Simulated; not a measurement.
`O[Si]1(F)CS1` + `F[SiH](F)[CH2][GeH3]` → `F[Si]1([GeH3])CS1` + `OC[SiH](F)F`  (redistribution)

Program: an electronic-structure code. Geometries: PBE0-D4/def2-TZVP. ΔE: electronic, gas phase. CCSD(T)/CBS adds triple-zeta CCSD(T) − MP2 to the extrapolated MP2 energy (def2 sets, frozen cores). For Ge outer-core shells are correlated without core-valence functions, which leaves a few kJ/mol of doubt a bond. Scalar relativity is left out up to krypton. One conformer a species, not always the lowest.

| species | SCS-MP2/def2-QZVPP energy (Eh) |
| --- | --- |
| `O[Si]1(F)CS1` | -901.66074 |
| `F[SiH](F)[CH2][GeH3]` | -2606.21345 |
| `F[Si]1([GeH3])CS1` | -2903.50726 |
| `OC[SiH](F)F` | -604.28747 |

Problem. Work out ΔE.

Solution. ΔE = (-2903.50726) + (-604.28747) − (-901.66074) − (-2606.21345) = 0.07946 Eh = +49.9 kcal/mol. CCSD(T)/CBS gives +48.1 kcal/mol.

Largest T1 diagnostic among the species: 0.013.

From PBE to PBE0 (25 % exact exchange), in def2-TZVPP and without D4, ΔE moves by +3.1 kcal/mol.

Wall-clock times of runs on species here (8 to 11 atoms): PBE0-D4/def2-TZVPP single point (4 runs), 1.6 to 6.5 s each on 2 to 4 threads; PBE0-D4/def2-TZVP vibrational analysis, 2.7 min on 2 threads. They ran on various AMD EPYC and Arm Neoverse processors. The hosts were shared, and the program was a development build.
